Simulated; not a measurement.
Results of a calculation; reference values are marked as such.
Li2+, configuration 1s1. Level of theory: non-relativistic Kohn-Sham, PBEsol, spin-polarised, spherical densities, point nucleus; open shells are filled with parallel spins first (a radial shooting solver on a logarithmic mesh with Libxc functionals).

Radial electron density D(r) = 4 pi r^2 rho(r):

r (bohr),D(r) (e/bohr)
0.03083,0.08504
0.03314,0.09685
0.0359,0.1118
0.03858,0.1270
0.04179,0.1462
0.04491,0.1657
0.04865,0.1901
0.05228,0.2147
0.05664,0.2455
0.06086,0.2763
0.06593,0.3145
0.07085,0.3525
0.07676,0.3992
0.08249,0.4453
0.08864,0.4955
0.09603,0.5561
0.1032,0.6150
0.1118,0.6851
0.1201,0.7523
0.1301,0.8310
0.1399,0.9049
0.1515,0.9898
0.1628,1.068
0.1764,1.154
0.1895,1.231
0.2053,1.314
0.2207,1.383
0.239,1.453
0.2569,1.507
0.2783,1.555
0.2991,1.585
0.324,1.602
0.3482,1.600
0.3771,1.578
0.4053,1.540
0.4356,1.484
0.4718,1.403
0.5071,1.313
0.5493,1.198
0.5903,1.084
0.6395,0.9504
0.6872,0.8271
0.7444,0.6919
0.8,0.5756
0.8667,0.4563
0.9314,0.3604
1.009,0.2686
1.084,0.1999
1.175,0.1387
1.262,0.09636
1.367,0.06157
1.469,0.03945
1.592,0.02287
1.711,0.01333
1.853,0.006901
1.991,0.003603

D(r) has 1 maximum, at r = 0.334 bohr.

The calculation behind this took 0.05 s of wall time on one thread (processor not recorded).
